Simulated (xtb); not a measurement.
xtb input (GFN2-xTB):

```bash
xtb mol.xyz --gfn 2 --sp --chrg -1 --uhf 1
```
mol.xyz:
```
4

Bi     0.00044982    -0.00166659     0.25383416
F     -1.37167859    -1.02994141    -0.78467261
F     -0.21263127     1.70933239    -0.76874137
F      1.58016150    -0.66402128    -0.78750108
```

Output:

```
-----------------------------------------------------------
     |                   =====================                   |
     |                           x T B                           |
     |                   =====================                   |
     |                         S. Grimme                         |
     |          Mulliken Center for Theoretical Chemistry        |
     |                    University of Bonn                     |
      -----------------------------------------------------------

   xtb is free software: you can redistribute it and/or modify it under
   the terms of the GNU Lesser General Public License as published by
   the Free Software Foundation, either version 3 of the License, or
   (at your option) any later version.

   xtb is distributed in the hope that it will be useful,
   but WITHOUT ANY WARRANTY; without even the implied warranty of
   MERCHANTABILITY or FITNESS FOR A PARTICULAR PURPOSE.  See the
   GNU Lesser General Public License for more details.

   Cite this work as:
   * C. Bannwarth, E. Caldeweyher, S. Ehlert, A. Hansen, P. Pracht,
     J. Seibert, S. Spicher, S. Grimme, WIREs Comput. Mol. Sci., 2020, 11,
     e01493. DOI: 10.1002/wcms.1493

   for GFN2-xTB:
   * C. Bannwarth, S. Ehlert and S. Grimme., J. Chem. Theory Comput., 2019,
     15, 1652-1671. DOI: 10.1021/acs.jctc.8b01176
   for GFN1-xTB:
   * S. Grimme, C. Bannwarth, P. Shushkov, J. Chem. Theory Comput., 2017,
     13, 1989-2009. DOI: 10.1021/acs.jctc.7b00118
   for GFN0-xTB:
   * P. Pracht, E. Caldeweyher, S. Ehlert, S. Grimme, ChemRxiv, 2019, preprint.
     DOI: 10.26434/chemrxiv.8326202.v1
   for GFN-FF:
   * S. Spicher and S. Grimme, Angew. Chem. Int. Ed., 2020, 59, 15665-15673.
     DOI: 10.1002/anie.202004239

   for ALPB and GBSA implicit solvation:
   * S. Ehlert, M. Stahn, S. Spicher, S. Grimme, J. Chem. Theory Comput.,
     2021, 17, 4250-4261. DOI: 10.1021/acs.jctc.1c00471

   for ddCOSMO and CPCM-X implicit solvation:
   * M. Stahn, S. Ehlert, S. Grimme, J. Phys. Chem. A,
     2023, XX, XXXX-XXXX. DOI: 10.1021/acs.jpca.3c04382

   for DFT-D4:
   * E. Caldeweyher, C. Bannwarth and S. Grimme, J. Chem. Phys., 2017,
     147, 034112. DOI: 10.1063/1.4993215
   * E. Caldeweyher, S. Ehlert, A. Hansen, H. Neugebauer, S. Spicher,
     C. Bannwarth and S. Grimme, J. Chem. Phys., 2019, 150, 154122.
     DOI: 10.1063/1.5090222
   * E. Caldeweyher, J.-M. Mewes, S. Ehlert and S. Grimme, Phys. Chem. Chem. Phys.
     2020, 22, 8499-8512. DOI: 10.1039/D0CP00502A

   for sTDA-xTB:
   * S. Grimme and C. Bannwarth, J. Chem. Phys., 2016, 145, 054103.
     DOI: 10.1063/1.4959605

   in the mass-spec context:
   * V. Asgeirsson, C. Bauer and S. Grimme, Chem. Sci., 2017, 8, 4879.
     DOI: 10.1039/c7sc00601b
   * J. Koopman and S. Grimme, ACS Omega 2019, 4, 12, 15120-15133.
     DOI: 10.1021/acsomega.9b02011

   for metadynamics refer to:
   * S. Grimme, J. Chem. Theory Comput., 2019, 155, 2847-2862
     DOI: 10.1021/acs.jctc.9b00143

   for SPH calculations refer to:
   * S. Spicher and S. Grimme, J. Chem. Theory Comput., 2021, 17, 1701-1714
     DOI: 10.1021/acs.jctc.0c01306

   for ONIOM refer to:
   * C. Plett, A. Katbashev, S. Ehlert, S. Grimme, M. Bursch,
     Phys. Chem. Chem. Phys., 2023, 25, 17860-17868. DOI: 10.1039/D3CP02178E

   for DIPRO refer to:
   * J. Kohn, N. Gildemeister, S. Grimme, D. Fazzi, A. Hansen,
     J. Chem. Phys., 2023, just accepted.

   for PTB refer to:
   * S. Grimme, M. Mueller, A. Hansen, J. Chem. Phys., 2023, 158, 124111.
     DOI: 10.1063/5.0137838

   with help from (in alphabetical order)
   P. Atkinson, C. Bannwarth, F. Bohle, G. Brandenburg, E. Caldeweyher
   M. Checinski, S. Dohm, S. Ehlert, S. Ehrlich, I. Gerasimov, C. Hölzer
   A. Katbashev, J. Kohn, J. Koopman, C. Lavigne, S. Lehtola, F. März, M. Müller,
   F. Musil, H. Neugebauer, J. Pisarek, C. Plett, P. Pracht, F. Pultar,
   J. Seibert, P. Shushkov, S. Spicher, M. Stahn, M. Steiner, T. Strunk,
   J. Stückrath, T. Rose, and J. Unsleber

   ID    Z sym.   atoms
    1   83 Bi     1
    2    9 F      2-4

           -------------------------------------------------
          |                Calculation Setup                |
           -------------------------------------------------

           -------------------------------------------------
          |                 G F N 2 - x T B                 |
           -------------------------------------------------

        Reference                      10.1021/acs.jctc.8b01176
      * Hamiltonian:
        H0-scaling (s, p, d)           1.850000    2.230000    2.230000
        zeta-weighting                 0.500000
      * Dispersion:
        s8                             2.700000
        a1                             0.520000
        a2                             5.000000
        s9                             5.000000
      * Repulsion:
        kExp                           1.500000    1.000000
        rExp                           1.000000
      * Coulomb:
        alpha                          2.000000
        third order                    shell-resolved
        anisotropic                    true
        a3                             3.000000
        a5                             4.000000
        cn-shift                       1.200000
        cn-exp                         4.000000
        max-rad                        5.000000

          ...................................................
          :                      SETUP                      :
          :.................................................:
          :  # basis functions                  16          :
          :  # atomic orbitals                  16          :
          :  # shells                            8          :
          :  # electrons                        27          :
          :  max. iterations                   250          :
          :  Hamiltonian                  GFN2-xTB          :
          :  restarted?                      false          :
          :  GBSA solvation                  false          :
          :  PC potential                    false          :
          :  electronic temp.          300.0000000     K    :
          :  accuracy                    1.0000000          :
          :  -> integral cutoff          0.2500000E+02      :
          :  -> integral neglect         0.1000000E-07      :
          :  -> SCF convergence          0.1000000E-05 Eh   :
          :  -> wf. convergence          0.1000000E-03 e    :
          :  Broyden damping             0.4000000          :
          :  net charge                         -1          :
          :  unpaired electrons                  1          :
          ...................................................

 iter      E             dE          RMSdq      gap      omega  full diag
   1    -16.6764995 -0.166765E+02  0.711E+00    0.00       0.0  T
   2    -16.6774107 -0.911193E-03  0.391E+00    0.00       1.0  T
   3    -16.6777721 -0.361408E-03  0.510E-01    0.00       1.0  T
   4    -16.6777862 -0.140866E-04  0.144E-01    0.00       1.0  T
   5    -16.6777873 -0.114246E-05  0.596E-02    0.00       1.0  T
   6    -16.6777874 -0.108777E-06  0.786E-02    0.00       1.0  T
   7    -16.6777875 -0.124522E-06  0.224E-02    0.00       2.2  T
   8    -16.6777880 -0.469385E-06  0.621E-03    0.00       8.1  T
   9    -16.6777880 -0.368564E-07  0.556E-04    0.00      89.8  T
  10    -16.6777880  0.119005E-09  0.105E-03    0.00      47.5  T
  11    -16.6777880 -0.164555E-09  0.170E-05    0.00    2945.9  T

   *** convergence criteria satisfied after 11 iterations ***

         #    Occupation            Energy/Eh            Energy/eV
      -------------------------------------------------------------
         1        2.0000           -0.7504897             -20.4219
       ...           ...                  ...                  ...
         8        2.0000           -0.2371330              -6.4527
         9        2.0000           -0.2371330              -6.4527
        10        2.0000           -0.2361139              -6.4250
        11        2.0000           -0.2346435              -6.3850
        12        2.0000           -0.2346435              -6.3850
        13        2.0000           -0.2191812              -5.9642
        14        0.5000            0.0863135               2.3487 (HOMO)
        15        0.5000            0.0863135               2.3487 (LUMO)
        16        0.0000            0.0960546               2.6138
      -------------------------------------------------------------
                  HL-Gap            0.0000000 Eh            0.0000 eV
             Fermi-level            0.0099398 Eh            0.2705 eV

 SCC (total)                   0 d,  0 h,  0 min,  0.002 sec
 SCC setup                      ...        0 min,  0.000 sec (  3.640%)
 Dispersion                     ...        0 min,  0.000 sec (  1.039%)
 classical contributions        ...        0 min,  0.000 sec (  0.590%)
 integral evaluation            ...        0 min,  0.000 sec ( 16.666%)
 iterations                     ...        0 min,  0.001 sec ( 52.094%)
 molecular gradient             ...        0 min,  0.000 sec ( 22.260%)
 printout                       ...        0 min,  0.000 sec (  3.219%)

         :::::::::::::::::::::::::::::::::::::::::::::::::::::
         ::                     SUMMARY                     ::
         :::::::::::::::::::::::::::::::::::::::::::::::::::::
         :: total energy             -16.674073654342 Eh    ::
         :: gradient norm              0.275497382242 Eh/a0 ::
         :: HOMO-LUMO gap              0.000000154148 eV    ::
         ::.................................................::
         :: SCC energy               -16.677787878669 Eh    ::
         :: -> isotropic ES            0.253574700684 Eh    ::
         :: -> anisotropic ES         -0.009322885210 Eh    ::
         :: -> anisotropic XC         -0.012559742431 Eh    ::
         :: -> dispersion             -0.002117235747 Eh    ::
         :: repulsion energy           0.003714224327 Eh    ::
         :: add. restraining           0.000000000000 Eh    ::
         :: total charge              -1.000000000000 e     ::
         :::::::::::::::::::::::::::::::::::::::::::::::::::::

           -------------------------------------------------
          |                Property Printout                |
           -------------------------------------------------

    * Orbital Energies and Occupations

         #    Occupation            Energy/Eh            Energy/eV
      -------------------------------------------------------------
         1        2.0000           -0.7504897             -20.4219
         2        2.0000           -0.5264587             -14.3257
         3        2.0000           -0.5264587             -14.3257
         4        2.0000           -0.4977627             -13.5448
         5        2.0000           -0.2638769              -7.1805
         6        2.0000           -0.2638769              -7.1805
         7        2.0000           -0.2553665              -6.9489
         8        2.0000           -0.2371330              -6.4527
         9        2.0000           -0.2371330              -6.4527
        10        2.0000           -0.2361139              -6.4250
        11        2.0000           -0.2346435              -6.3850
        12        2.0000           -0.2346435              -6.3850
        13        2.0000           -0.2191812              -5.9642
        14        0.5000            0.0863135               2.3487 (HOMO)
        15        0.5000            0.0863135               2.3487 (LUMO)
        16        0.0000            0.0960546               2.6138
      -------------------------------------------------------------
                  HL-Gap            0.0000000 Eh            0.0000 eV
Note: The following floating-point exceptions are signalling: IEEE_UNDERFLOW_FLAG IEEE_DENORMAL
normal termination of xtb
             Fermi-level            0.0099398 Eh            0.2705 eV

     #   Z          covCN         q      C6AA      α(0)
     1  83 Bi       2.151     0.641   469.505    42.489
     2   9 F        0.717    -0.547    15.531     4.654
     3   9 F        0.717    -0.547    15.531     4.654
     4   9 F        0.717    -0.547    15.531     4.654

 Mol. C6AA /au·bohr⁶  :       1075.757951
 Mol. C8AA /au·bohr⁸  :      89832.919626
 Mol. α(0) /au        :         56.450104

Wiberg/Mayer (AO) data.
largest (>0.10) Wiberg bond orders for each atom

 ---------------------------------------------------------------------------
     #   Z sym  total        # sym  WBO       # sym  WBO       # sym  WBO
 ---------------------------------------------------------------------------
     1  83 Bi   1.769 --     3 F    0.590     4 F    0.590     2 F    0.590
     2   9 F    0.662 --     1 Bi   0.590
     3   9 F    0.662 --     1 Bi   0.590
     4   9 F    0.662 --     1 Bi   0.590
 ---------------------------------------------------------------------------

Topologies differ in total number of bonds
Writing topology from bond orders to xtbtopo.mol

molecular dipole:
                 x           y           z       tot (Debye)
 q only:        0.005      -0.018       2.727
   full:        0.004      -0.016       2.386       6.064
molecular quadrupole (traceless):
                xx          xy          yy          xz          yz          zz
 q only:       -2.610      -0.000      -2.610       0.014      -0.051       5.219
  q+dip:       -2.621      -0.000      -2.620       0.014      -0.052       5.241
   full:       -2.945      -0.000      -2.944       0.016      -0.058       5.889

           -------------------------------------------------
          | TOTAL ENERGY              -16.674073654342 Eh   |
          | GRADIENT NORM               0.275497382242 Eh/α |
          | HOMO-LUMO GAP               0.000000154148 eV   |
           -------------------------------------------------

------------------------------------------------------------------------
------------------------------------------------------------------------
 total:
 SCF:
```
